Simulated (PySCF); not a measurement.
These 2 structures share the formula C7H13As. The calculation used PBE0-D3(BJ)/def2-SVP geometry optimisation, gas phase (PySCF 2.14.0). One conformer each; no zero-point energy, no entropy. No frequencies were run at this level. Point groups hold within 0.08 Å.

Question: Rank from lowest to highest electronic energy at this level (kcal/mol).
A. `[CH2:1]=[CH:2][CH2:3][As:4]1[CH2:5][CH2:6][CH2:7][CH2:8]1` with C1–C2–C3–As4 -108°, C2–C3–As4–C5 166°, C3–As4–C5–C6 -107°, As4–C5–C6–C7 36°, C5–C6–C7–C8 -51°, C6–C7–C8–As4 40°
B. `[CH2:1]=[CH:2][CH:3]([CH:4]=[CH2:5])[AsH:6][CH2:7][CH3:8]` with C1–C2–C3–C4 133°, C2–C3–C4–C5 -135°, C2–C3–As6–C7 -176°, C3–As6–C7–C8 162°

Answer: A (0.0), B (27.2).

```
          SMILES       E (Eh)  E rel (kcal/mol)  dipole (D)  point group       A, B, C (MHz)
  C=CC[As]1CCCC1  -2509.36941               0.0        1.13           C1   2352, 1055, 894.3
C=CC(C=C)[AsH]CC  -2509.32600              27.2        0.89           C1  1955, 967.2, 696.0
```

Timing: of two timed runs behind this (PBE0-D3(BJ)/def2-SVP geometry optimisation; inputs of 21 atoms), the shorter needed 81 s of wall time and the longer 3.3 min, on one thread of Intel Xeon 6975P-C (where recorded). Some hosts were shared with other jobs, which can slow a run.
